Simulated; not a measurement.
Q: Coulomb parameter of the 4f shell of the ytterbium ion Yb3+ in the model configuration [Xe] 4f11 6p2, as a second difference U = [E(n + 1) + E(n - 1) - 2 E(n)] / (1)^2 with all orbitals relaxed. "Bare": the charge of the atom changes with n. "Screened": the 6p shell takes up the change at fixed total charge, which measures U(4f,4f) + U(6p,6p) - 2 U(4f,6p). Method: Dirac Kohn-Sham, PBE, spin-unpolarised, spherical densities, finite nucleus; open shells are shared between the two j in proportion to 2j + 1; Fermi nuclear charge, rms radius 5.3108 fm; computed with a radial shooting solver on a logarithmic mesh with Libxc functionals. Estimate both.

A: U(bare) = 22.529 eV, U(screened by 6p) = 11.511 eV.

Timing: 5 timed runs behind this took 0.15 to 0.16 s of wall time each (median 0.15 s), on one thread (processor not recorded).
